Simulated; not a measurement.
Nudged elastic band run: Cl3FHHfO

Input file:

```yaml
crystal:
  periodic: [false, false, false]
  atoms:
    - { symbol: Hf, position_ang: [-0.029259, 0.005234, -0.049974] }
    - { symbol: Cl, position_ang: [0.008824, 0.003632, 2.297809] }
    - { symbol: F, position_ang: [1.759139, 0.001996, -0.693546] }
    - { symbol: Cl, position_ang: [-1.117283, 1.92198, -0.844465] }
    - { symbol: Cl, position_ang: [-1.114514, -1.917872, -0.835925] }
    - { symbol: O, position_ang: [0.004836, 0.006024, 5.137171] }
    - { symbol: H, position_ang: [-0.532841, -0.822095, 5.078329] }
magnetization:
  spin_polarized: true
  initial_magnetization: 1
basis:
  gaussian: { orbitals: def2-SVP }
hamiltonian:
  xc: pbe
neb:
  order_check: false
  images: 5
  f_tol: 0.05
  max_iterations: 60
  final_atoms:
    - { symbol: Hf, position_ang: [0.00821687, -0.04463255, 0.89530712] }
    - { symbol: Cl, position_ang: [0.63286571, 1.58324052, 2.73586307] }
    - { symbol: F, position_ang: [1.69798757, -0.28299946, 0.04822797] }
    - { symbol: Cl, position_ang: [-1.30842259, 1.5576707, -0.23356242] }
    - { symbol: Cl, position_ang: [-1.21267877, -2.02297111, 0.31484224] }
    - { symbol: O, position_ang: [-0.08947547, -0.83182285, 2.8043276] }
    - { symbol: H, position_ang: [-0.74959133, -0.75958625, 3.52439343] }
  initial_path:
    images:
      - { positions_ang: [[-0.029259, 0.005234, -0.049974], [0.008824, 0.003632, 2.297809], [1.759139, 0.001996, -0.693546], [-1.117283, 1.92198, -0.844465], [-1.114514, -1.917872, -0.835925], [0.004836, 0.006024, 5.137171], [-0.532841, -0.822095, 5.078329]] }
      - { positions_ang: [[-0.01960515, 0.00338654, -0.03333423], [0.00597394, 0.00251639, 2.45518773], [1.79498151, 0.00118339, -0.68227724], [-1.14064841, 1.96658892, -0.8427935], [-1.1387966, -1.96417905, -0.83680641], [0.0034452, 0.00424606, 4.9780957], [-0.52644849, -0.81484325, 5.05132695]] }
      - { positions_ang: [[-0.00995131, 0.00153907, -0.01669446], [0.00312388, 0.00140078, 2.61256646], [1.83082401, 0.00037078, -0.67100849], [-1.16401382, 2.01119784, -0.84112199], [-1.1630792, -2.0104861, -0.83768782], [0.00205441, 0.00246811, 4.8190204], [-0.52005597, -0.80759149, 5.0243249]] }
      - { positions_ang: [[-0.00029746, -0.00030839, -5.469e-05], [0.00027382, 0.00028517, 2.76994519], [1.86666652, -0.00044183, -0.65973973], [-1.18737923, 2.05580676, -0.83945049], [-1.1873618, -2.05679315, -0.83856924], [0.00066361, 0.00069017, 4.65994511], [-0.51366346, -0.80033974, 4.99732284]] }
      - { positions_ang: [[0.00254065, -0.01508311, 0.29839925], [0.21113778, 0.52793696, 2.75858448], [1.81044021, -0.09462771, -0.4237505], [-1.22772702, 1.8897614, -0.6374878], [-1.19580079, -2.04551913, -0.45409874], [-0.02938275, -0.27681417, 4.04140594], [-0.59230608, -0.78675524, 4.50634637]] }
      - { positions_ang: [[0.00537876, -0.02985783, 0.59685318], [0.42200175, 1.05558874, 2.74722378], [1.75421389, -0.18881359, -0.18776126], [-1.2680748, 1.72371605, -0.43552511], [-1.20423978, -2.03424512, -0.06962825], [-0.05942911, -0.55431851, 3.42286677], [-0.67094871, -0.77317074, 4.0153699]] }
      - { positions_ang: [[0.00821687, -0.04463255, 0.89530712], [0.63286571, 1.58324052, 2.73586307], [1.69798757, -0.28299946, 0.04822797], [-1.30842259, 1.5576707, -0.23356242], [-1.21267877, -2.02297111, 0.31484224], [-0.08947547, -0.83182285, 2.8043276], [-0.74959133, -0.75958625, 3.52439343]] }
```

Run as:

```bash
$ dft run input.yaml --threads 4 --pin off --max-ram 5120MiB --backend cpu --events-out ev --progress --plain --runs-dir out
```

Output, in part (warnings, iteration lines, the closing report on the highest movable image, with atoms numbered from 0):

```
NEB end point (image 0): max|allowed force component| = 2.843e-3 eV/Å (the criterion of neb.relax_end_points is 1.000e-2)
NEB end point (image 6): max|allowed force component| = 2.178e-2 eV/Å (the criterion of neb.relax_end_points is 1.000e-2)
NEB iter   1: max|band force component| = 7.781e0 eV/Å  barrier→ = 3.7132 eV  barrier← = 5.2416 eV  Δτ_max = 0.2000 Å  (712 SCF iters)
NEB iter   2: max|band force component| = 5.130e0 eV/Å  barrier→ = 2.5512 eV  barrier← = 4.0796 eV  Δτ_max = 0.2000 Å  (240 SCF iters)
NEB iter   3: max|band force component| = 3.772e0 eV/Å  barrier→ = 1.4458 eV  barrier← = 2.9742 eV  Δτ_max = 0.2000 Å  (232 SCF iters)
NEB iter   4: max|band force component| = 2.421e0 eV/Å  barrier→ = 0.5209 eV  barrier← = 2.0493 eV  Δτ_max = 0.1959 Å  (261 SCF iters)
NEB iter   5: max|band force component| = 1.886e0 eV/Å  barrier→ = 0.4615 eV  barrier← = 1.9898 eV  Δτ_max = 0.1945 Å  (238 SCF iters)
NEB iter   6: max|band force component| = 1.059e0 eV/Å  barrier→ = 0.3283 eV  barrier← = 1.8567 eV  Δτ_max = 0.1011 Å  (305 SCF iters)
NEB iter   7: max|band force component| = 8.734e-1 eV/Å  barrier→ = 0.1995 eV  barrier← = 1.7279 eV  Δτ_max = 0.1937 Å  (298 SCF iters)
NEB iter   8: max|band force component| = 5.207e-1 eV/Å  barrier→ = 0.0699 eV  barrier← = 1.5983 eV  Δτ_max = 0.2000 Å  (331 SCF iters)
NEB iter   9: max|band force component| = 6.955e-1 eV/Å  barrier→ = 0.0000 eV  barrier← = 1.5284 eV  Δτ_max = 0.0991 Å  (331 SCF iters)
NEB iter  10: max|band force component| = 4.649e-1 eV/Å  barrier→ = -0.0088 eV  barrier← = 1.5196 eV  CI = image 1  Δτ_max = 0.0989 Å  (291 SCF iters)
NEB iter  11: max|band force component| = 2.003e-1 eV/Å  barrier→ = -0.0059 eV  barrier← = 1.5224 eV  CI = image 1  Δτ_max = 0.1684 Å  (294 SCF iters)
NEB iter  12: max|band force component| = 6.800e-2 eV/Å  barrier→ = -0.0025 eV  barrier← = 1.5259 eV  CI = image 1  Δτ_max = 0.0978 Å  (312 SCF iters)
NEB iter  13: max|band force component| = 2.153e-1 eV/Å  barrier→ = -0.0013 eV  barrier← = 1.5271 eV  CI = image 1  Δτ_max = 0.0500 Å  (286 SCF iters)
NEB iter  14: max|band force component| = 1.768e-1 eV/Å  barrier→ = -0.0009 eV  barrier← = 1.5275 eV  CI = image 1  Δτ_max = 0.0501 Å  (318 SCF iters)
NEB iter  15: max|band force component| = 9.913e-2 eV/Å  barrier→ = -0.0006 eV  barrier← = 1.5278 eV  CI = image 1  Δτ_max = 0.0498 Å  (285 SCF iters)
NEB iter  16: max|band force component| = 8.940e-2 eV/Å  barrier→ = -0.0003 eV  barrier← = 1.5280 eV  CI = image 1  Δτ_max = 0.0498 Å  (325 SCF iters)
NEB iter  17: max|band force component| = 8.486e-2 eV/Å  barrier→ = -0.0002 eV  barrier← = 1.5282 eV  CI = image 1  Δτ_max = 0.0498 Å  (309 SCF iters)
NEB iter  18: max|band force component| = 1.106e-1 eV/Å  barrier→ = -0.0001 eV  barrier← = 1.5283 eV  CI = image 1  Δτ_max = 0.0250 Å  (287 SCF iters)
NEB iter  19: max|band force component| = 1.244e-1 eV/Å  barrier→ = -0.0001 eV  barrier← = 1.5283 eV  CI = image 1  Δτ_max = 0.0125 Å  (285 SCF iters)
NEB iter  20: max|band force component| = 9.149e-2 eV/Å  barrier→ = -0.0001 eV  barrier← = 1.5282 eV  CI = image 1  Δτ_max = 0.0125 Å  (279 SCF iters)
NEB iter  21: max|band force component| = 5.356e-2 eV/Å  barrier→ = -0.0002 eV  barrier← = 1.5282 eV  CI = image 1  Δτ_max = 0.0251 Å  (294 SCF iters)
NEB iter  22: max|band force component| = 7.421e-2 eV/Å  barrier→ = -0.0002 eV  barrier← = 1.5282 eV  CI = image 1  Δτ_max = 0.0250 Å  (316 SCF iters)
NEB iter  23: max|band force component| = 6.910e-2 eV/Å  barrier→ = -0.0001 eV  barrier← = 1.5283 eV  CI = image 1  Δτ_max = 0.0251 Å  (311 SCF iters)
NEB iter  24: max|band force component| = 7.529e-2 eV/Å  barrier→ = -0.0001 eV  barrier← = 1.5283 eV  CI = image 1  Δτ_max = 0.0249 Å  (284 SCF iters)
NEB iter  25: max|band force component| = 5.152e-2 eV/Å  barrier→ = -0.0000 eV  barrier← = 1.5283 eV  CI = image 1  Δτ_max = 0.0249 Å  (285 SCF iters)
NEB iter  26: max|band force component| = 4.794e-2 eV/Å  barrier→ = -0.0000 eV  barrier← = 1.5283 eV  CI = image 1  Δτ_max = 0.0000 Å  (821 SCF iters)
Total energy: -43626.10086530 eV, -1603.2296359667 hartree
Atom 0 at    -0.028896     0.006938    -0.049439 Å, force    -0.000185     0.000077     0.000799 eV/Å
Atom 1 at     0.012873     0.004122     2.298286 Å, force     0.002379     0.001255    -0.000430 eV/Å
Atom 2 at     1.758521     0.000911    -0.695735 Å, force     0.000826     0.000034    -0.001666 eV/Å
Atom 3 at    -1.114826     1.925995    -0.841191 Å, force    -0.000586     0.000339    -0.000093 eV/Å
Atom 4 at    -1.118819    -1.913916    -0.834423 Å, force    -0.000409    -0.000497     0.001622 eV/Å
Atom 5 at     0.005969     0.000104     5.135193 Å, force    -0.001692    -0.001773    -0.000187 eV/Å
Atom 6 at    -0.535920    -0.825255     5.076708 Å, force    -0.000334     0.000566    -0.000044 eV/Å
Dipole moment:    -0.188444    -0.260598    -0.092069 e Å
```

The forces met the threshold. The highest image is an end point: on this band no image between the ends rises above it.

Final band (atoms are numbered from 1 in the order of the input):

```csv
image,path coordinate (Å),energy (eV),Hf1–O6 (Å)
0,0.00,0.000,5.19
1,0.01,0.000,5.18
2,1.07,-0.023,4.83
3,2.13,-0.119,4.09
4,3.20,-0.439,3.08
5,4.26,-1.484,2.11
6,5.32,-1.528,2.07
```

Run time: 9.7 min on 4 threads of Arm Neoverse V2 (shared host), peak memory 0.34 GiB.
